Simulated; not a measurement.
The numbers below are computed, except where a source is named.
Pt6+, configuration [Xe] 4f14 5d3 6p1 (not the ground configuration). Level of theory: scalar-relativistic Kohn-Sham, LDA (Slater exchange, Perdew-Wang correlation), spin-polarised, spherical densities, finite nucleus; open shells are filled with parallel spins first (spin-orbit coupling, left out, can overturn this in heavy ions); Fermi nuclear charge, rms radius 5.427 fm (a radial shooting solver on a logarithmic mesh with Libxc functionals).

Radial electron density D(r) = 4 pi r^2 rho(r):

r (bohr),D(r) (e/bohr),spin D(r)
0.00134,14.98,-0.000137
0.00156,18.58,-0.000168
0.001802,22.67,-0.000202
0.002097,27.78,-0.000242
0.002422,33.45,-0.000283
0.00282,40.34,-0.000328
0.003256,47.72,-0.000367
0.003791,56.33,-0.000400
0.004378,65.08,-0.000411
0.005097,74.66,-0.000385
0.005886,83.62,-0.000304
0.006853,92.41,-0.000123
0.007914,99.45,0.000182
0.009213,104.9,0.000706
0.01064,107.5,0.00147
0.01239,107.5,0.00265
0.01431,105.1,0.00424
0.01665,101.0,0.00654
0.01923,97.28,0.00946
0.02239,95.65,0.0135
0.02586,98.21,0.0187
0.0301,106.3,0.0260
0.03477,118.2,0.0359
0.04047,132.3,0.0513
0.04674,142.5,0.0735
0.05441,145.6,0.109
0.06284,139.6,0.157
0.07316,127.0,0.222
0.08449,116.1,0.291
0.09836,113.2,0.347
0.1136,120.4,0.357
0.1322,131.5,0.292
0.1527,134.5,0.164
0.1778,122.0,0.0209
0.2053,99.54,-0.0217
0.239,78.81,0.121
0.2761,72.90,0.410
0.3214,79.66,0.698
0.3712,86.35,0.741
0.4321,82.16,0.471
0.499,67.03,0.109
0.5809,47.58,0.00185
0.6709,33.36,0.419
0.781,24.80,1.34
0.902,20.19,2.30
1.05,15.84,2.94
1.213,11.32,3.00
1.412,6.916,2.60
1.63,3.928,2.06
1.898,2.123,1.53
2.192,1.244,1.09
2.552,0.7051,0.679
2.947,0.3606,0.357
3.431,0.1373,0.137
3.963,0.03998,0.0400
4.613,0.007308,0.00731
5.327,0.0009502,0.000950

D(r) has 4 maxima, at r = 0.0114, 0.0527, 0.147, 0.383 bohr, and minima at 0.0222, 0.0945, 0.272 bohr, inside which lie 1.89, 10.99, 30.00 electrons.

Run time: the run behind this took 0.35 s on one thread (processor not recorded).
